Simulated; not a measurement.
All-electron atom: Md in [Hg] 5f13.25 6p5.75 7s2 (fractional occupations, a model configuration).

Method: scalar-relativistic Kohn-Sham, exchange-only r2SCAN, spin-polarised, spherical densities, finite nucleus; open shells are filled with parallel spins first (spin-orbit coupling, left out, can overturn this in heavy ions); meta-GGA in the generalised Kohn-Sham scheme; Fermi nuclear charge, rms radius 5.89 fm (estimated from 0.836 A^(1/3) + 0.57 fm); computed with a radial shooting solver on a logarithmic mesh with Libxc functionals.

Energy parts (eV):
| part | energy |
|---|---|
| total | -968887.49 |
| kinetic | 1190742.06 |
| electron-nucleus | -2500585.12 |
| Hartree | 356041.19 |
| exchange | -15085.62 |

Orbitals (lengths in bohr, moments of r in powers of bohr):
\begin{tabular}{lrrrr}
orbital & occ. & eigenvalue (eV) & <1/r> & <r^4> \\ \hline
1s up & 1 & -146364.6 & 146.7 & 1.171e-07 \\
1s down & 1 & -146364.6 & 146.7 & 1.171e-07 \\
2s up & 1 & -28438.68 & 34.68 & 0.00001525 \\
2s down & 1 & -28438.68 & 34.68 & 0.00001525 \\
2p up & 3 & -22746.80 & 27.27 & 0.00001548 \\
2p down & 3 & -22746.79 & 27.27 & 0.00001548 \\
3s up & 1 & -7402.458 & 12.66 & 0.0005355 \\
3s down & 1 & -7402.290 & 12.66 & 0.0005355 \\
3p up & 3 & -5850.945 & 10.61 & 0.0006939 \\
3p down & 3 & -5850.763 & 10.61 & 0.0006939 \\
3d up & 5 & -4691.714 & 9.710 & 0.0005454 \\
3d down & 5 & -4691.571 & 9.710 & 0.0005454 \\
4s up & 1 & -1990.874 & 5.542 & 0.01032 \\
4s down & 1 & -1990.783 & 5.542 & 0.01032 \\
4p up & 3 & -1484.658 & 4.748 & 0.01510 \\
4p down & 3 & -1484.598 & 4.748 & 0.01510 \\
4d up & 5 & -1040.380 & 4.276 & 0.01858 \\
4d down & 5 & -1040.303 & 4.276 & 0.01857 \\
4f up & 7 & -594.6569 & 3.931 & 0.01873 \\
4f down & 7 & -594.5050 & 3.931 & 0.01872 \\
5s up & 1 & -458.2029 & 2.552 & 0.1695 \\
5s down & 1 & -457.7059 & 2.553 & 0.1692 \\
5p up & 3 & -296.7661 & 2.166 & 0.2884 \\
5p down & 3 & -296.1157 & 2.167 & 0.2879 \\
5d up & 5 & -143.6355 & 1.824 & 0.5540 \\
5d down & 5 & -142.8747 & 1.825 & 0.5530 \\
5f up & 7 & -4.5235 & 1.244 & 5.819 \\
5f down & 6.25 & -3.7507 & 1.240 & 6.312 \\
6s up & 1 & -62.4194 & 1.077 & 4.256 \\
6s down & 1 & -61.5883 & 1.076 & 4.282 \\
6p up & 3 & -25.4725 & 0.8157 & 12.67 \\
6p down & 2.75 & -24.8098 & 0.8121 & 12.98 \\
7s up & 1 & -3.5613 & 0.3135 & 535.6 \\
7s down & 1 & -3.5136 & 0.3104 & 553.8 \\
\end{tabular}

The highest occupied level is 7s down at -3.514 eV. The density falls to 0.001 e/bohr^3 at r = 5.08 bohr. The electron density at the nucleus is 1.495e+07 e/bohr^3 (large components only). Summed over all electrons, <r^2> = 89.48 bohr^2, which gives a Langevin (diamagnetic) susceptibility term of -70.9 x 10^-6 cm^3/mol. Spin moment in Bohr magnetons: 1.

Timing: the run behind this needed 0.25 s (wall time) on one thread (processor not recorded).
